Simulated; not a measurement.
Ideal-gas functions of `[CH3][In]([SH])[SH]` at 500 K and 1 bar, from a frequency run at PBE0-D4/def2-TZVP.

Molar mass 196.0 g/mol, point group Cs (symmetry number 1), electronic degeneracy 1, moments of inertia 179.108, 266.424, 442.362 u Å². Harmonic wavenumbers (cm⁻¹, unscaled): 17, 87, 96, 108, 212, 258, 335, 355, 519, 632, 669, 710, 742, 1196, 1448, 1449, 2711, 2715, 3068, 3162, 3174.

Use S(trans) = R[1.5 ln M + 2.5 ln T − 1.1517]; rotational temperatures θ = 24.2544 K / I; S(rot) = R[ln(√π/σ · √(T³/θAθBθC)) + 1.5]; for each mode x = 1.438777 ν̃/T, S = R[x/(eˣ − 1) − ln(1 − e⁻ˣ)] and H = RT x/(eˣ − 1); 1 cm⁻¹ = 0.0119627 kJ/mol; R = 8.31446 J/(mol·K).

Problem. By hand: the entropy, in J/(mol·K).

Solution. Translation 185.4. Rotation: θ = 0.1354, 0.091, 0.0548 K, giving 125.1. Vibration, mode by mode: 33.41, 19.85, 19.04, 18.06, 12.55, 10.98, 8.93, 8.49, 5.71, 4.40, 4.04, 3.68, 3.43, 1.22, 0.68, 0.67, 0.03, 0.03, 0.01, 0.01, 0.01, in all 155.2. Electronic 0.0. Sum 465.7 J/(mol·K).

Problem. By hand: H − E and G − E in kJ/mol, counted from the electronic energy.

Solution. Zero-point energy ½ × 23663 × 0.0119627 = 141.5; thermal vibration 33.7; translation, rotation and pV give 4 RT = 16.6. H − E = 191.8 kJ/mol, and G − E = 191.8 − 500 × 465.7/1000 = -41.0 kJ/mol.

Vibration gives 33 % of the entropy, 90.4 J/(mol·K) of it from the modes under 150 cm⁻¹: soft modes count most, and the harmonic formula is weakest for them. The sum counts one conformer and one mirror image; others add a mixing term.

Wall-clock times of runs on this molecule (9 atoms): PBE0-D4/def2-TZVP relaxation, 27 s; PBE0-D4/def2-TZVP vibrational analysis, 2.8 min. They ran on 4 threads of Intel Xeon Platinum 8375C. The hosts were shared with other jobs. The program was a development build.
